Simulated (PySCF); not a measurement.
C5H3Cl. Atoms are numbered in the order given.

```xyz
9

C      3.2864    -0.7415     0.7135
C      2.2887    -0.7101     0.0243
C      1.1412    -0.6799    -0.8173
C     -0.0928    -0.5023    -0.3880
C     -1.3194    -0.3404     0.0246
Cl    -2.0786     1.2121     0.1711
H      4.1648    -0.7667     1.3318
H      1.3090    -0.8164    -1.8956
H     -1.9617    -1.1786     0.3118
```
Charge 0, spin multiplicity 1.

Geometry optimised at PBE0-D3(BJ)/def2-SVP. The structure was generated by enumeration, and PubChem lists no compound with its InChIKey, so it may never have been made.

These are PBE/def2-TZVP run with PySCF values and carry that method's errors.

ESP charges are fitted to the potential on shells at 1.4 to 2.0 van der Waals radii. Atomic charges (e):

```csv
atom,ESP fit,meta-Löwdin,Löwdin
C1,-0.56,-0.19,-0.07
C2,0.31,-0.02,-0.09
C3,-0.40,___,-0.14
C4,0.22,0.02,-0.06
C5,-0.33,___,-0.47
Cl6,-0.02,-0.02,0.37
H7,0.34,0.18,0.13
H8,0.22,___,0.18
H9,0.22,___,0.14
```

### Question
Complete the blanks. (The exact figures need the calculation; the answer reports its results.)

### Answer

- C3, meta-Löwdin: -0.13
- C5, meta-Löwdin: -0.16
- H8, meta-Löwdin: 0.16
- H9, meta-Löwdin: 0.16

Computed Mayer and Wiberg (Löwdin basis) orders of the bonds:
```csv
bond,Mayer,Wiberg
C1–C2,2.60,2.87
C2–C3,1.28,1.36
C3–C4,1.85,1.92
C4–C5,1.90,2.11
C5–Cl6,1.16,1.72
C1–H7,0.99,0.92
C3–H8,0.92,0.78
C5–H9,0.92,0.85
```
